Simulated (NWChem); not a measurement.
```csv
,SMILES,formula,geometry optimised at
A,[OH][Ge]([OH])([OH])[OH],GeH4O4,PBE0/def2-SVP
B,[Al]([CH3])([Cl])[CH3],C2H6AlCl,B3LYP/6-31G* (spherical d)
C,[Ge]=[Te],"GeTe, singlet",PBE-D3(BJ)/def2-SVP
D,[Li][Cl],LiCl,B3LYP/6-31G* (spherical d)
```

Problem. Rank by dipole moment, lowest first, as NWChem gives it at B3LYP/def2-SVP; def2 core potentials past Kr. Flexible species stand in one conformer each, which need not be the lowest.

Solution. A (0.00 D), C (1.24 D), B (2.02 D), D (6.58 D)
